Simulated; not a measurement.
At23+, 62 electrons, occupied as [Kr] 4d10 4f14 5s2 (the NIST ground configuration). Calculated with a radial shooting solver on a logarithmic mesh with Libxc functionals: Dirac Kohn-Sham, relativistic LDA (MacDonald-Vosko exchange, VWN5 correlation), spin-unpolarised, spherical densities, finite nucleus; Fermi nuclear charge, rms radius 5.5391 fm.

Radial electron density D(r) = 4 pi r^2 rho(r):

r (bohr)   D(r) (e/bohr)
0.0005925          7.015
0.0007715          10.35
0.0009966          14.93
0.001298           21.51
0.00169            30.49
0.002183           41.94
0.002842           56.79
0.003701           74.33
0.004781           92.61
0.006225           110.1
0.008106           122.4
0.01047            126.1
0.01363            121.0
0.01775            112.8
0.02293            112.7
0.02986            128.7
0.03889            152.4
0.05023            159.5
0.06541            141.2
0.08517            127.1
0.11               142.4
0.1433             149.3
0.1865             112.8
0.241              88.82
0.3138             101.1
0.4086             88.71
0.5278             47.65
0.6872             17.00
0.8948             4.404
1.156             0.6429
1.505            0.02957
1.96           0.0002948

D(r) has 4 maxima, at r = 0.0102, 0.0475, 0.132, 0.334 bohr, and minima at 0.0203, 0.0845, 0.241 bohr, inside which lie 2.04, 11.05, 30.41 electrons.

The calculation behind this needed 0.09 s on one thread (processor not recorded).
